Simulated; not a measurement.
Fractional charge and spin in the 6d shell of dubnium: the spin-up occupation runs from 0 to 1 and the spin-down occupation from 0 to 1; the fullest corner is Db2+, [Rn] 5f14 7s(up 0.5, down 0.5) 6d(up 1, down 1). Calculated with a radial shooting solver on a logarithmic mesh with Libxc functionals: scalar-relativistic Kohn-Sham, LDA (Slater exchange, Perdew-Wang correlation), spin-polarised, spherical densities, point nucleus. Energy (eV) minus the two flat planes that join the four corners (they meet along the diagonal where the two added fractions sum to one electron); zero is where a piecewise linear energy would lie.

\begin{tabular}{lrrrrr}
down \ up & 0 & 0.25 & 0.5 & 0.75 & 1 \\ \hline
0 & 0.000 & -1.006 & -1.335 & -0.996 & 0.000 \\
0.25 & -1.006 & -1.292 & -0.913 & 0.121 & -0.921 \\
0.5 & -1.335 & -0.913 & 0.162 & -0.843 & -1.219 \\
0.75 & -0.996 & 0.121 & -0.843 & -1.181 & -0.907 \\
1 & 0.000 & -0.921 & -1.219 & -0.907 & 0.000 \\
\end{tabular}

Corners above the fullest one (they belong to Db3+ and the next ion): (up 1, down 0) 23.786 eV, (up 0, down 1) 23.786 eV, (up 0, down 0) 58.446 eV. With half an added electron in each spin the energy lies 0.162 eV from the planes, and with half an added electron in spin up alone -1.335 eV. The planes are only a guide here: the flat-plane condition holds for ground states with one frontier orbital, while this shell is degenerate and averaged over m.

Timing: 15 timed runs behind this took 0.51 to 5.5 s of wall time each (median 0.53 s), on one thread (processor not recorded).
